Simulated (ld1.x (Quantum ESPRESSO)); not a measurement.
# Building the PAW potential for Ti (Z = 22) (PBE, scalar-relativistic).

| Quantity | Value |
| --- | --- |
| Element | titanium (Ti) |
| Generator | ld1.x (Quantum ESPRESSO) 7.5 |
| Type | PAW |
| Functional | PBE |
| Relativity | scalar-relativistic |
| Frozen core | [Ne] |
| Valence charge | 12 |
| Reference configuration | 3s2 3p6 3d3 4s1 4p0 |
| Partial waves | 3s (bound): rcut 1.35, rcutus 1.60 bohr; 4s (bound): rcut 1.35, rcutus 1.60 bohr; 3p (bound): rcut 1.95, rcutus 2.20 bohr; 4p (bound, empty): rcut 1.95, rcutus 2.20 bohr; 3d (bound): rcut 0.90, rcutus 1.15 bohr; 3d channel at 0.85 Ry: rcut 0.90, rcutus 1.15 bohr |
| Local potential | all-electron potential smoothed inside 0.95 bohr (lloc = -1) |
| Core correction | Bessel-smoothed model core, default radius (core density twice the valence density) |
| Augmentation charge | PSQ, radius 0.75 bohr |

All-electron outer shells of the reference configuration (PBE, scalar-relativistic, ld1.x):

```json
{"shell": "2s", "level (eV)": "-533.18", "outermost node (bohr)": "0.09", "outermost maximum (bohr)": "0.27"}
{"shell": "2p", "level (eV)": "-440.56", "outermost node (bohr)": "–", "outermost maximum (bohr)": "0.22"}
{"shell": "3s", "level (eV)": "-59.32", "outermost node (bohr)": "0.40", "outermost maximum (bohr)": "0.87"}
{"shell": "3p", "level (eV)": "-35.70", "outermost node (bohr)": "0.37", "outermost maximum (bohr)": "0.90"}
{"shell": "4s", "level (eV)": "-3.73", "outermost node (bohr)": "1.26", "outermost maximum (bohr)": "3.07"}
{"shell": "3d", "level (eV)": "-1.92", "outermost node (bohr)": "–", "outermost maximum (bohr)": "1.02"}
{"shell": "4p", "level (eV)": "-1.12", "outermost node (bohr)": "1.42", "outermost maximum (bohr)": "4.20"}
```

(1) Is the overlap operator S = 1 + Σ q|β⟩⟨β| positive definite (Bessel basis up to 400 Ry)?

Answers

(1) No: its lowest eigenvalue is -1.846, in the p channel, so the generalised eigenproblem breaks down once the basis is large enough.

Its largest configuration-test error is -164 meV (3s2 3p6 3d2 4s2 4p0). Test run stopped at test 5 of 7 (negative rho).

The ghost test of this file was not conclusive. Its overlap operator is not positive definite in a basis up to 400 Ry (lowest eigenvalue p -1.85), so the file is unfit for use: the generalised eigenproblem breaks down once the basis is large enough, and its test numbers describe a broken file.

The run behind this needed 1.5 s of wall time on one thread (processor not recorded).
